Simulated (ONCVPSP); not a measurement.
Hf (Z = 72): ONCV pseudisation with LDA (Perdew-Zunger), scalar-relativistic reference atom.

| Item | Value |
| --- | --- |
| Element | Hf |
| Generator | ONCVPSP 4.0.1 |
| Type | optimised norm-conserving Vanderbilt (ONCV) |
| Functional | LDA (Perdew-Zunger) |
| Relativity | scalar-relativistic |
| Frozen core | [Kr] 4d10 4f14 |
| Valence charge | 12 |
| Reference configuration | 5s2 5p6 5d2 6s1 6p1 |
| Partial waves | 5s+6s: rc 1.50 bohr, ncon 5, nbas 7, qcut 6.3 1/bohr, 2 projectors; 5p+6p: rc 2.05 bohr, ncon 4, nbas 7, qcut 7.7 1/bohr, 2 projectors; 5d: rc 2.50 bohr, ncon 4, nbas 8, qcut 7.2 1/bohr, 3 projectors, debl 3.3 Ha |
| Local potential | polynomial inside 1.35 bohr (lpopt 5, dvloc0 2 Ha) |
| Core correction | polynomial model core, fcfact 0.25 |

Question: Is a potential produced?

Answer: No. ONCVPSP 4.0.1 stopped with "test_data: must have ncon+3 <= nbas <= ncon+5, l= 0": the input breaks a rule of the program on the basis size: nbas must lie between ncon + 3 and ncon + 5.

Run time: the ONCVPSP run behind this lasted 0.01 s of wall time on one thread (processor not recorded).
